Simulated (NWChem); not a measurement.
```tsv
	SMILES	formula	geometry optimised at
A	[NH2][Be][NH2]	BeN2H4	PBE0/def2-SVP
B	C=[CH][Al]([OH])[F]	C2H4AlFO	PBE0/def2-SVP
C	C#CB(F)C=C	C4H4BF	PBE0/def2-SVP
D	FBS	BH2SF	PBE-D3(BJ)/def2-SVP
```

Rank by dipole moment, lowest first, as NWChem gives it at PBE0/6-311G**. Flexible species stand in one conformer each, which need not be the lowest.

A (0.00 D), B (1.04 D), C (1.42 D), D (1.69 D)
